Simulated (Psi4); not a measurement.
Input for Psi4:
```
memory 2 GB

molecule mol {
1 2
Cl    2.075346    0.354900    0.018240
C     0.583097   -0.366983   -0.001026
C    -0.583097    0.366983    0.001026
Cl   -2.075346   -0.354900   -0.018240
H     0.558084   -1.455093   -0.015529
H    -0.558084    1.455093    0.015529
}

set {
  basis cc-pvtz
  reference uks
}

energy('b3lyp')
print_variables()
```

### Question
What does this run give for the nuclear repulsion energy, <S^2>, number of basis functions, total energy?

### Answer

```yaml
nuclear_repulsion_energy: 178.7439 Eh
"<S^2>": 0.753
number_of_basis_functions: 156
total_energy: -997.5424 Eh
```

These values belong to the state on which the SCF converged, which isn't shown to be the lowest.

### Question
Roughly what does it cost on one core?

### Answer
around 11 core-seconds (rough).
